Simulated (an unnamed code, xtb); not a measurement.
# CH6GeOSi: 4 structures ranked

4 gas-phase structures of CH6GeOSi, found in a search over its isomers (lower ones may exist). Each was relaxed with GFN2-xTB:

A. `C[Si](=O)[GeH3]`, a singlet
B. a singlet given by its coordinates
C. a singlet given by its coordinates
D. `[CH3][GeH2][SiH]=O`, a singlet

C (Å):

```tsv
atom	x (Å)	y (Å)	z (Å)
C	0.3396	-1.3849	0.7377
Ge	-0.9502	0.8606	-2.6620
O	0.0601	0.6649	-1.2532
Si	0.6159	0.4331	0.2685
H	2.0416	0.7672	0.1783
H	0.7723	-1.6058	1.7083
H	0.7931	-2.0569	0.0130
H	-2.4244	1.0237	-1.8364
H	-0.1034	1.3375	1.1694
H	-0.7201	-1.6228	0.7849
```

Close contacts (Å): C1–Si4 1.90, Ge2–O3 1.74, O3–Si4 1.64, C1–H6 1.09, C1–H7 1.09, C1–H10 1.09, Ge2–H8 1.70, Si4–H5 1.47, Si4–H9 1.47.

B (Å):

```xyz
10

C    -0.3378   -1.1312    2.0558
Ge   -2.0573   -0.0617    2.3742
O    -1.7758    1.1967    1.1586
Si   -1.1351    2.0939   -0.0284
H    -0.2701   -2.0091    2.6991
H    -0.2882   -1.4643    1.0182
H     0.5343   -0.5034    2.2432
H    -0.2862    3.0977    0.6163
H    -2.2725    2.6921   -0.7295
H    -0.3517    1.2409   -0.9270
```

Close contacts (Å): C1–Ge2 2.05, Ge2–O3 1.77, O3–Si4 1.62, C1–H5 1.09, C1–H6 1.09, C1–H7 1.09, Si4–H8 1.46, Si4–H9 1.46, Si4–H10 1.47.

Q: Estimate their order in r2SCAN-D4/def2-SVP energy at these geometries, lowest first.

A: Calculated order at r2SCAN-D4/def2-SVP: C (0.000), B (0.055), A (0.828), D (1.138) eV.

Energies above the lowest of each column, in eV; the last columns are at B3LYP/6-31G* geometries and were run for some of them only (a dash: not run or not comparable):

```tsv
structure	GFN2-xTB	HF/STO-3G	r2SCAN-D4/def2-SVP	B3LYP/6-31G*	CCSD(T)/def2-SVP + ΔMP2/def2-TZVPP
C	0.217	0.205	0.000	0.000	0.000
B	0.000	0.000	0.055	0.111	0.051
A	1.439	0.758	0.828	0.970	0.870
D	1.292	1.010	1.138	–	–
```

CCSD(T)/def2-SVP + ΔMP2/def2-TZVPP puts C lowest of those it was run on; GFN2-xTB picks B, HF/STO-3G picks B. Flexible structures stand in one conformer each, not always the lowest. A keeps a small imaginary mode. Frequencies (B3LYP/6-31G*) were run for A, B, C alone. The ΔMP2 step shifts differences by up to 0.168 eV, which makes them less sure. ΔMP2 is the change of the MP2 energy from the smaller to the larger basis.

Over these structures GFN2-xTB departs from r2SCAN-D4/def2-SVP by 0.190 eV on average once a common shift is removed. The r2SCAN-D4/def2-SVP energy: about 2 s on a shared host (unnamed code, xtb 6.7.1 (Pople sets with spherical d functions)).

Hardware for the timed runs behind this: 2 threads of Intel Xeon at 2.7 GHz. The machines were shared, and the unnamed code was a development build.
